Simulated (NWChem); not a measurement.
GaNH4OF2; SMILES of its parts N.[OH][Ga]([F])[F]

```xyz
9

Ga     0.0148    -0.0584    -0.1891
F     -1.4690    -1.0404    -0.3067
F      1.5048    -1.0327    -0.0860
O      0.0669     1.5917    -0.9330
H      0.1991     1.5633    -1.8968
N     -0.1433     0.5825     1.7761
H      0.6511     0.2403     2.3337
H     -1.0167     0.2394     2.1986
H     -0.1447     1.6121     1.7920
```
Atoms are numbered in this order, from 1.

All runs: NWChem. Coordinates come from a PBE-D3(BJ)/def2-SVP optimisation. Total energies compare along this basis series because the functional is fixed.

```tsv
level	basis functions	energy (Ha)	highest occupied level (eV)	orbital gap (eV)	dipole (D)
Hartree-Fock/cc-pVDZ	103	-2253.9130	-12.91	16.04	4.99
Hartree-Fock/aug-cc-pVDZ	164	-2253.9549	-13.13	13.55	4.97
Hartree-Fock/cc-pVTZ	219	-2254.1037	-13.06	15.37	4.96
```
